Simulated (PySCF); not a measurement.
CH6GeZn (SMILES [CH3][Zn][GeH3]), singlet, geometry from GFN2-xTB (such geometries of metal compounds can be far from the true shape); PBE/6-31G, IEF-PCM(n-hexane) (PySCF).

PySCF was given this input:
```python
from pyscf import gto, scf, dft, solvent

mol = gto.Mole()
mol.atom = '''
    Zn   -0.14129228    0.74792521   -0.50490044
    C    -0.40276646    2.34159889   -1.72536162
    H    -1.20691274    2.99388935   -1.39467612
    H    -0.64640352    2.03375453   -2.73966559
    H     0.49170088    2.95631224   -1.79106853
    Ge    0.21938104   -1.21954309    0.86353710
    H     1.03868879   -2.34427726    0.27872799
    H     0.93084729   -1.08106555    2.18675863
    H    -0.97274687   -2.02058411    1.32591916
'''
mol.basis = '6-31g'
mol.verbose = 3
mol.build()

mf = dft.RKS(mol)
mf.xc = 'pbe'
mf = mf.PCM()
mf.with_solvent.method = 'IEF-PCM'
mf.with_solvent.eps = 1.8819
mf.kernel()
mf.analyze()
```

Q: What does PySCF print? Leave out banner, timings and long lists.

A: 
```
WARN: PCM is an experimental feature. It is still in testing.
Features and APIs may be changed in the future.

converged SCF energy = -3896.73095686558
**** MO energy ****
MO #1   energy= -396.931135585994  occ= 2
MO #2   energy= -345.679058087064  occ= 2
MO #3   energy= -49.0757159771206  occ= 2
MO #4   energy= -43.691975717278   occ= 2
MO #5   energy= -43.6919740758988  occ= 2
MO #6   energy= -43.6918106454169  occ= 2
MO #7   energy= -41.6523047386374  occ= 2
MO #8   energy= -36.7259531382429  occ= 2
MO #9   energy= -36.7249347977097  occ= 2
MO #10  energy= -36.7249290384584  occ= 2
MO #11  energy= -9.86234634676803  occ= 2
MO #12  energy= -5.89341007024381  occ= 2
MO #13  energy= -4.58008169608089  occ= 2
MO #14  energy= -4.10957094059107  occ= 2
MO #15  energy= -4.10956866896684  occ= 2
MO #16  energy= -4.10843344472771  occ= 2
MO #17  energy= -3.01281564794731  occ= 2
MO #18  energy= -3.01280767741595  occ= 2
MO #19  energy= -3.01213492075431  occ= 2
MO #20  energy= -0.996932676502472 occ= 2
MO #21  energy= -0.996898480538514 occ= 2
MO #22  energy= -0.992727428413773 occ= 2
MO #23  energy= -0.990770811235807 occ= 2
MO #24  energy= -0.990722241467867 occ= 2
MO #25  energy= -0.601528536826804 occ= 2
MO #26  energy= -0.487737101839814 occ= 2
MO #27  energy= -0.368231093777398 occ= 2
MO #28  energy= -0.360907353154651 occ= 2
MO #29  energy= -0.360869794608251 occ= 2
MO #30  energy= -0.348176956840268 occ= 2
MO #31  energy= -0.348152204662259 occ= 2
MO #32  energy= -0.325256067810563 occ= 2
MO #33  energy= -0.325231968712711 occ= 2
MO #34  energy= -0.278692158855131 occ= 2
MO #35  energy= -0.278651077942005 occ= 2
MO #36  energy= -0.271715417605663 occ= 2
MO #37  energy= -0.214994713167437 occ= 2
MO #38  energy= -0.0361459573658883 occ= 0
MO #39  energy= -0.0360164550997426 occ= 0
MO #40  energy= -0.0153049602255146 occ= 0
MO #41  energy= 0.0531827359811095 occ= 0
MO #42  energy= 0.0808025313611416 occ= 0
MO #43  energy= 0.081999666152419  occ= 0
MO #44  energy= 0.107908383745425  occ= 0
MO #45  energy= 0.130088693701709  occ= 0
 ** Mulliken atomic charges  **
charge of    0Zn =      0.99186
charge of    1C =     -0.81770
charge of    2H =      0.11442
charge of    3H =      0.11407
charge of    4H =      0.11424
charge of    5Ge =     -0.43283
charge of    6H =     -0.02830
charge of    7H =     -0.02784
charge of    8H =     -0.02792
Dipole moment(X, Y, Z, Debye): -0.32007,  1.62285, -1.04590
```
